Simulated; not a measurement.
Species: the chromium ion Cr2+. Configuration: [Ne] 3s1.75 3p6 3d4 4s0.25 (fractional occupations, a model configuration). Calculated with a radial shooting solver on a logarithmic mesh with Libxc functionals: Dirac Kohn-Sham, OLYP, spin-unpolarised, spherical densities, finite nucleus; open shells fill j = l - 1/2 first; Fermi nuclear charge, rms radius 3.6452 fm.

Normalised radial functions P(r) = r R(r) (large component), r in bohr:

```
   r/bohr * 3s1/2, o 3p3/2, + 3d5/2 (the largest magnitude, 1.18, reaches the edge; | marks zero, & curves that meet)
 0.005274                             &  *
 0.006042                             &  *
 0.006867                             &   *
 0.007868                             &   *
 0.008942                             &   *
  0.01024                             &    *
  0.01174                             &    *
  0.01334                             +o    *
  0.01528                             +o    *
  0.01737                             +o     *
   0.0199                             +o     *
   0.0228                             +o      *
  0.02591                             + o     *
  0.02969                             + o     *
  0.03374                             +  o    *
  0.03866                             +  o    *
  0.04429                             +   o  *
  0.05034                             +    o*
  0.05767                             +    *o
  0.06555                             +   *  o
  0.07509                             |+*     o
  0.08535                             *+       o
  0.09778                          *  |+         o
    0.112                       *     | +         o
   0.1273                    *        | +          o
   0.1459                  *          |  +         o
   0.1658                *            |   +        o
   0.1899               *             |    +      o
   0.2176               *             |     +    o
   0.2473                 *           |      +o
   0.2834                    *        |    o   +
   0.3221                        *    |o         +
    0.369                         o   |*           +
   0.4194                    o        |      *       +
   0.4805              o              |             * +
   0.5505          o                  |                 + *
   0.6256      o                      |                  +    *
   0.7168    o                        |                   +      *
   0.8146    o                        |                    +     *
   0.9333     o                       |                   +    *
    1.069       o                     |                  +  *
    1.215          o                  |                 &
    1.392              o              |            *  +
    1.582                  o          |        *    +
    1.813                      o      |     *     +
    2.077                        o    |  *     +
    2.361                          o  | *    +
    2.705                            o|*   +
    3.074                            o*   +
    3.522                             & +
    4.003                             & +
    4.586                             &+
    5.254                             &
    5.971                             &
    6.841                             &
    7.776                             &
    8.908                             &
```

3s1/2: eigenvalue -97.333 eV, 2 radial nodes at r = 0.0831, 0.360 bohr, <r> = 0.894 bohr, 90 % of the charge inside 1.34 bohr. 3p3/2: eigenvalue -68.157 eV, 1 radial node at r = 0.330 bohr, <r> = 0.952 bohr, 90 % of the charge inside 1.46 bohr. 3d5/2 (empty): eigenvalue -24.385 eV, 0 radial nodes, <r> = 1.19 bohr, 90 % of the charge inside 2.03 bohr.

Run time: the run behind this took 0.16 s of wall time on one thread of Intel Xeon Platinum 8259CL. The host was shared with other jobs, which can slow a run.
